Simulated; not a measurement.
**Which is lower?**

The two ends of one reaction step of CH6ClFGe, closed shell (PBE0-D4/def2-TZVP).

A:

| atom | x (Å) | y (Å) | z (Å) |
| --- | --- | --- | --- |
| Ge1 | -0.9765 | 0.6330 | -0.0948 |
| Cl2 | 2.1280 | -1.3935 | -1.9320 |
| H3 | -2.1119 | -0.2092 | -0.6924 |
| H4 | -1.4448 | 2.0382 | 0.3082 |
| C5 | 0.0779 | -0.2788 | 1.2425 |
| H6 | 1.3658 | -0.3484 | -1.8772 |
| F7 | 0.1194 | 0.9208 | -1.4546 |
| H8 | -0.5411 | -0.5108 | 2.1113 |
| H9 | 0.4764 | -1.2060 | 0.8301 |
| H10 | 0.9069 | 0.3547 | 1.5587 |

B:

```xyz
10
angstrom
Ge -1.0666 -0.2685 -0.2905
Cl 0.1432 -0.7208 -2.0645
H -2.1165 -1.3868 -0.2598
H -1.7027 1.0944 -0.5868
C 0.1360 -0.2672 1.2243
H 1.5472 0.8331 -1.5176
F 1.9730 1.5129 -1.0398
H -0.4230 -0.0419 2.1346
H 0.6047 -1.2458 1.3266
H 0.9048 0.4905 1.0735
```

Computed with an electronic-structure code (basis: def2-TZVPP); correlated methods freeze the cores. Filled d shells of the heavier atoms are correlated. The def2 sets are not built for correlating such inner shells, so the correlated values are less sure here. B3LYP uses VWN-RPA correlation.

(1) Which structure is lower at CCSD(T), and by how much? (Judge from chemistry; the value comes from the calculation.)

The T1 diagnostic stays at or below 0.011.

## Answers

(1) The calculation gives: B, by 0.164 eV (electronic energy, against the other). By their contacts, A is a complex of CH₅FGe ([CH3][GeH2][F]) + HCl and B is a complex of CH₅ClGe ([CH3][GeH2][Cl]) + HF.

All methods give the same order:

```csv
method,E(B) − E(A) (eV)
SPW92,-0.228
PBE-D4,-0.215
BLYP-D4,-0.133
r2SCAN-D4,-0.165
B97M-V,-0.106
PBE0-D4,-0.240
B3LYP-D4,-0.154
r2SCAN0-D4,-0.204
BHLYP-D4,-0.160
CAM-B3LYP-D4,-0.103
wB97X-V,-0.143
wB97M-V,-0.176
B2PLYP,-0.138
PBE-QIDH,-0.227
RPA on PBE,-0.120
HF,-0.094
MP2,-0.209
CCSD,-0.153
CCSD(T),-0.164
```

Labels in which every atom is bracketed show which atoms are joined, not bond orders.

For scale, one of the runs: CCSD(T)/def2-TZVPP, 236 basis functions, launched by `dft run in.yaml --threads 8 --pin off --events-out ev --progress --plain --max-ram 19148MiB`. Time: 96 s of wall clock on 8 CPU threads of an Arm Neoverse V1; the host was shared. Peak host memory: 4.4 GiB.
